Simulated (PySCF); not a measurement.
**Zero-point energy and free energy from harmonic frequencies**

System: F₂, charge +1, doublet, at the geometry optimised at the base level (a state made from the parent by changing its charge; the spin is typed, not shown lowest). Level: HF/6-31G*, frequencies (PySCF). Sums are taken with unrounded values, so a last digit can differ.

Electronic energy -198.108316 Eh; harmonic frequencies (cm⁻¹, unscaled): 1529. At 298.15 K and 1 atm the ideal-gas enthalpy is -198.101524 Eh and the entropy 49.12 cal/(mol K).

Q: Work out the zero-point energy, the thermal part of the enthalpy and the Gibbs energy.

A: The frequencies add up to 1529 cm⁻¹; half of that over 219474.6 cm⁻¹/Eh is 0.00348 Eh = 2.19 kcal/mol (the program: 2.19). H - E - ZPE = 2.08 kcal/mol comes from translation, rotation, pV and thermally filled vibrations (RT = 0.592 kcal/mol). TS = 298.15 × 49.12/1000 = 14.64 kcal/mol = 0.02334 Eh, so G = H - TS = -198.12486 Eh.
